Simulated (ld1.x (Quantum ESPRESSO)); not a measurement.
## Building the TM semilocal potential for Np (Z = 93) (PBE, scalar-relativistic).

- Element: Np (Z = 93)
- Generator: ld1.x (Quantum ESPRESSO) 7.5
- Type: norm-conserving Troullier–Martins (semilocal form)
- Functional: PBE
- Relativity: scalar-relativistic
- Frozen core: [Xe] 4f14 5d10
- Valence charge: 15
- Reference configuration: 5f4 6s2 6p6 6d0 7s0 7p0 (charge +3)
- Partial waves: 6s (bound): rc 1.80 bohr; 6p (bound): rc 1.85 bohr; 6d (bound, empty): rc 2.15 bohr; 5f (bound): rc 1.35 bohr
- Local potential: the f channel
- Core correction: Bessel-smoothed model core, default radius (core density twice the valence density)

Poles of the logarithmic derivatives, all-electron (AE) and pseudo (PS). s: poles at -4.9 (AE) and -4.9, 3.4 (PS) Ry. p: poles at -2.3 (AE) and -2.3 (PS) Ry. d: poles at 1.1 (AE) and 1.0 (PS) Ry. f: poles at -1.6 (AE) and -1.6 (PS) Ry. Test radius 2.34 bohr.

* Cutoffs needed: 120 Ry and 140 Ry (the cutoffs (Ry, on a coarse ladder) from which the occupation-weighted sum of valence levels, in a spherical-Bessel basis at the reference potential, stays within 10 and 1 mRy of its value at 400 Ry)
* Ghost test: no extra level below or beside the all-electron valence levels (s, p, d, f tested); the semilocal form is local in each channel, so this says nothing of the separable form that plane-wave codes build from it (spherical-Bessel basis up to 400 Ry, 20 bohr box)
* Configuration tests: 2 of 7 tests not solved or not reliable; not counted: 5f4 6s2 6p6 6d1 7s0 7p1 (solver errors, printed error -2.0 eV); 5f4 6s2 6p6 6d1 7s0 7p2 (solver errors, printed error -17.0 eV)

Timing: the calculation behind this took 2.5 s of wall time on one thread (processor not recorded).
